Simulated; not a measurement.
Species: Nb II. Configuration: [Ar] 3d10 4s2 4p(1/2: 1, 3/2: 4) 4d(3/2: 3, 5/2: 0) 5s2 (not the ground configuration). Method: Dirac Kohn-Sham, relativistic LDA (MacDonald-Vosko exchange, VWN5 correlation), spin-unpolarised, spherical densities, finite nucleus; Fermi nuclear charge, rms radius 4.324 fm; computed with a radial shooting solver on a logarithmic mesh with Libxc functionals.

Normalised radial functions P(r) = r R(r) (large component), r in bohr:

r           4d3/2    4d5/2
0.005874   0.0001   0.0001
0.006784   0.0002   0.0001
0.007834   0.0002   0.0002
0.009048   0.0004   0.0003
0.01045    0.0005   0.0005
0.01207    0.0008   0.0007
0.01394    0.0012   0.0010
0.01597    0.0017   0.0015
0.01844    0.0025   0.0022
0.0213     0.0036   0.0033
0.02459    0.0053   0.0049
0.0284     0.0076   0.0071
0.0328     0.0110   0.0104
0.03788    0.0158   0.0149
0.0434     0.0220   0.0209
0.05013    0.0309   0.0295
0.05789    0.0430   0.0413
0.06686    0.0590   0.0569
0.07721    0.0797   0.0772
0.08917    0.1059   0.1029
0.103      0.1381   0.1346
0.118      0.1738   0.1698
0.1363     0.2163   0.2121
0.1574     0.2617   0.2573
0.1817     0.3063   0.3020
0.2099     0.3450   0.3412
0.2424     0.3713   0.3684
0.2799     0.3778   0.3762
0.3207     0.3594   0.3594
0.3704     0.3086   0.3106
0.4277     0.2227   0.2270
0.494      0.1029   0.1094
0.5705    -0.0455  -0.0370
0.6589    -0.2121  -0.2023
0.7609    -0.3830  -0.3726
0.8718    -0.5332  -0.5231
1.007     -0.6648  -0.6558
1.163     -0.7542  -0.7472
1.343     -0.7934  -0.7890
1.551     -0.7814  -0.7797
1.791     -0.7246  -0.7255
2.068     -0.6342  -0.6373
2.37      -0.5306  -0.5351
2.737     -0.4147  -0.4198
3.161     -0.3037  -0.3089
3.65      -0.2069  -0.2115
4.216     -0.1296  -0.1332
4.868     -0.0737  -0.0762
5.623     -0.0375  -0.0390
6.442     -0.0176  -0.0184
7.439     -0.0068  -0.0072
8.592     -0.0023  -0.0024
9.922     -0.0006  -0.0007

4d3/2: eigenvalue -15.142 eV, 1 radial node at r = 0.547 bohr, <r> = 1.78 bohr, 90 % of the charge inside 2.81 bohr. 4d5/2 (empty): eigenvalue -14.917 eV, 1 radial node at r = 0.551 bohr, <r> = 1.80 bohr, 90 % of the charge inside 2.83 bohr.

Timing: the run behind this took 0.11 s of wall time on one thread (processor not recorded).
